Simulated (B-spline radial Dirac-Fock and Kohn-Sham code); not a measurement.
# Hs³⁹⁺: eigenvalues, ΔSCF and the reference

System: Hs³⁹⁺, configuration 1s2 2s2 2p6 3s2 3p6 3d10 4s2 4p6 4d10 4f14 5s2 5p6 5d1 (predicted ground configuration).

The density-functional columns are spherical, spin-unpolarised Dirac-Kohn-Sham results without Breit or QED terms: −ε is minus the orbital energy of the initial state and ΔSCF the difference of two total energies. The reference in the last column comes from Dirac-Fock (average of configuration) total-energy differences with a finite nucleus, the Breit interaction including its frequency dependence, and self-energy and vacuum-polarisation corrections. All numbers are from a radial finite-basis atomic code, in eV; a selection of levels is shown. For the 1s level of heavy atoms much of the gap between ΔSCF and the reference is the Breit and QED part, -1319.9 eV here; for other levels the error of the functional can be larger.

```
level    LDA −ε  LDA ΔSCF  Dirac-Fock
    K  174697.1  175751.2    174404.8
   L1   35945.5   36170.2     36137.9
   L2   35007.6   35305.7     35081.3
   L3   26183.7   26390.2     26362.1
   M1   10491.9   10572.2     10646.7
   M2   10038.9   10125.9     10157.6
   M3    7916.5    7988.3      8044.8
   M4    7204.5    7288.8      7304.7
   M5    6824.2    6904.0      6930.1
   N1    3833.8    3876.0      3932.0
   N2    3615.3    3658.1      3698.3
   N3    3006.8    3044.8      3089.3
   N4    2664.7    2703.7      2728.2
   N5    2561.1    2598.9      2624.5
   N6    2114.3    2154.9      2156.0
   N7    2083.5    2123.6      2126.2
   O1    1818.5    1843.3      1849.7
   O2    1718.6    1743.1      1736.4
   O3    1515.5    1537.4      1534.9
 O4,5    1341.3    1362.3      1358.9
```

Values without a named source are computed, but for edge energies of neutral atoms, which are taken from tables.
